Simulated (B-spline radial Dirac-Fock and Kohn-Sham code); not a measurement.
**What relativity does to the binding energies of No⁶²⁺**

System: the No⁶²⁺ ion, configuration [Kr] 4d4.

Both columns are ΔSCF binding energies of the configuration average from a B-spline atomic structure program: non-relativistic Hartree-Fock with a point nucleus, and Dirac-Fock with a finite nucleus and the Coulomb interaction alone, averaged over the two j levels with weights 2j+1.

| shell | Hartree-Fock (eV) | Dirac-Fock (eV) | shift (eV) | shift (%) |
| --- | --- | --- | --- | --- |
| 1s | 128780.7 | 153982.9 | +25202.23 | +19.57 |
| 2s | 25936.2 | 33089.0 | +7152.81 | +27.58 |
| 2p | 25265.3 | 27794.9 | +2529.66 | +10.01 |
| 3s | 9325.4 | 11290.3 | +1964.89 | +21.07 |
| 3p | 9003.8 | 9797.0 | +793.18 | +8.81 |
| 3d | 8418.4 | 8437.4 | +19.07 | +0.23 |
| 4s | 4560.9 | 5258.4 | +697.57 | +15.29 |
| 4p | 4401.0 | 4699.5 | +298.52 | +6.78 |
| 4d | 4141.1 | 4177.8 | +36.72 | +0.89 |

Relativity binds 1s, 2s, 2p, 3s, 3p, 3d, 4s, 4p, 4d more strongly, among those listed most of all 2s in relative terms.

Values without a named source are computed, but for edge energies of neutral atoms, which are taken from tables.
